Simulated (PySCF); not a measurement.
**W(NMe)2Cl2: computed shieldings and shifts**

W(NMe)2Cl2, C2H6Cl2N2W.

Bonds: W1-N2 1.740 Å, W1-N7 1.738 Å, W1-Cl12 2.306 Å, W1-Cl13 2.308 Å, N2-C3 1.418 Å, N7-C8 1.417 Å. C3 carries H4, H5, H6; C8 carries H9, H10, H11.

GIAO calculations in PySCF 2.14.0 with density-fitted response routines on the PBE0-D3(BJ)/def2-SVP structure: isolated species, scalar relativity only through the core potential, equivalent atoms averaged; basis pcSseg-1 (def2-TZVP on W).

Q: Give the isotropic shieldings (ppm) with PBE0, wB97X-D.

A: 
```
              atoms                       environment    PBE0  wB97X-D
          Cl12/Cl13              chlorine bonded to W     733      766
              N2/N7           nitrogen bonded to C, W  -140.4   -141.0
              C3/C8           carbon bonded to N, 3 H   134.7    135.7
H4/H5/H6/H9/H10/H11  hydrogen on a carbon bonded to N   27.33    27.55
 HOMO–LUMO gap (eV)                                 –    5.48     8.95
```

Q: And the chemical shifts, against references computed in the same way?

A: 
```csv
atoms,"nucleus, reference",PBE0,wB97X-D
Cl12/Cl13,"³⁵Cl, HCl",210,173
N2/N7,"¹⁵N, NH3",406.1,405.0
C3/C8,"¹³C, TMS",49.7,48.9
H4/H5/H6/H9/H10/H11,"¹H, TMS",3.94,3.83
```

Q: Which part of the shielding of Cl12/Cl13 depends on the functional?

A: Diamagnetic: PBE0 1149, wB97X-D 1150 ppm; paramagnetic: PBE0 -417, wB97X-D -384 ppm. The diamagnetic part, set mainly by inner electrons, hardly moves; the paramagnetic part goes with low-lying magnetically allowed excitations and carries the spread.

W is described by an effective core potential, so it has no shielding of its own here; spin–orbit effects on the atoms bonded to it, which can be large, are absent, and the values of these neighbours are rough. Experimental scales use liquid or dissolved standards, which lie at an offset from isolated NH3 (liquid NH3: subtract about 20 ppm). Unscaled 15N shifts of sp2 nitrogen come out 20 to 40 ppm too high even then.

Wall-clock times with 13 atoms in the input: wB97X-D/pcSseg-1 W:def2-TZVP NMR shielding, 71 s; PBE0/pcSseg-1 W:def2-TZVP NMR shielding, 72 s. They ran on one thread of Arm Neoverse N1. This isn't a like-for-like benchmark. The hosts were shared, so the times are rough.
